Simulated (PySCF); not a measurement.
B(Cl)(Me)(NMe2) (C3H9BClN), SMILES CB(Cl)N(C)C.

Geometry optimised at B3LYP-D3(BJ)/def2-SVP. The values are those of a single conformer.

Two levels are set side by side: TDDFT-PBE/def2-SVPD (PySCF) and TDDFT-B3LYP/def2-SVPD (PySCF). Vertical, same geometry. The lowest singlet is HOMO→LUMO+1 100 % with PBE and HOMO→LUMO 99 % with the other functional; states are paired by order. Differences are taken from unrounded values.

```csv
quantity,TDDFT-PBE
lowest singlet excitation (eV),5.72
lowest triplet excitation (TDA) (eV),5.02
first bright state (f over 0.05) (eV),6.40
its oscillator strength,0.28
```

These are the TDDFT-PBE values. What does TDDFT-B3LYP give? (Estimate from the structure and the level; the computed values follow.)


| quantity | TDDFT-B3LYP | TDDFT-PBE minus TDDFT-B3LYP |
|---|---|---|
| lowest singlet excitation (eV) | 6.21 | -0.49 |
| lowest triplet excitation (TDA) (eV) | 5.39 | -0.37 |
| first bright state (f over 0.05) (eV) | 6.82 | -0.42 |
| its oscillator strength | 0.31 | -0.03 |

A lower first singlet is the usual sign of a functional without exact exchange. Differences between two approximate levels are no errors against the true value.

Rough cost on one machine, each run with all the roots and properties that it gave: TDDFT-B3LYP against TDDFT-PBE about 4 times.
